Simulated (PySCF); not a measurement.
# `O(C=O)C1=COC[C@H](F)C1`, C₆H₇FO₃

Geometry:
```tsv
atom	x (Å)	y (Å)	z (Å)
O1	3.306	0.170	0.961
C2	3.024	-0.635	0.122
O3	1.843	-0.890	-0.414
C4	0.664	-0.240	-0.057
C5	0.561	0.776	0.801
O6	-0.608	1.380	1.128
C7	-1.787	0.741	0.690
C8	-1.646	0.232	-0.747
F9	-2.833	-0.346	-1.135
C10	-0.519	-0.792	-0.806
H11	3.754	-1.316	-0.349
H12	1.397	1.221	1.315
H13	-2.021	-0.107	1.346
H14	-2.586	1.482	0.768
H15	-1.466	1.069	-1.432
H16	-0.230	-1.000	-1.838
H17	-0.861	-1.732	-0.363
```

Computed with PySCF, GIAO B3LYP/pcSseg-1 magnetisability, rotational g tensor and spin-rotation constants, non-relativistic, gas phase. Geometry: GFN2-xTB.

(1) How diamagnetic is it, and how anisotropic?

(2) Split it along the inertial axes a, b, c into diamagnetic and paramagnetic parts about the centre of mass, with the quadrupole moment.

(3) And the rotational g tensor?

Answers

(1) Isotropic -1196 × 10⁻³⁰ J/T², or -72.0 × 10⁻⁶ cm³/mol; principal values -1293, -1181, -1113 × 10⁻³⁰ J/T², anisotropy 157 × 10⁻³⁰ J/T² (root of half the summed squared differences of the principal values). The susceptibility is in cgs units.

(2) 
| axis | χ (10⁻⁶ cm³/mol) | diamagnetic (10⁻⁶ cm³/mol) | paramagnetic (10⁻⁶ cm³/mol) | summed x² of all electrons (Å²) | quadrupole Θ (D Å) |
| --- | --- | --- | --- | --- | --- |
| a | -71.6 | -486.3 | 414.7 | 338.8 | -6.74 |
| b | -67.1 | -1516.7 | 1449.6 | 95.9 | +0.85 |
| c | -77.3 | -1844.1 | 1766.7 | 18.7 | +5.88 |

Anisotropies 2χaa − χbb − χcc = +1.2 and 2χbb − χaa − χcc = +14.8 × 10⁻⁶ cm³/mol. Θ is traceless in Buckingham's convention.

(3) 
| axis | rotational constant (GHz) | g | nuclear part | electronic part |
| --- | --- | --- | --- | --- |
| a | 3.1303 | -0.0443 | 0.5656 | -0.6098 |
| b | 0.7910 | -0.0145 | 0.5241 | -0.5387 |
| c | 0.6453 | -0.0096 | 0.5260 | -0.5356 |

Asymmetric top; isotopes 12C, 19F, 1H, 16O; no vibrational averaging.

Time and hardware: the PySCF run behind this (17 atoms in its input) needed 48 s of wall time on one thread of Arm Neoverse V1, with a peak memory of 0.93 GiB. The host was shared, so the time is rough.
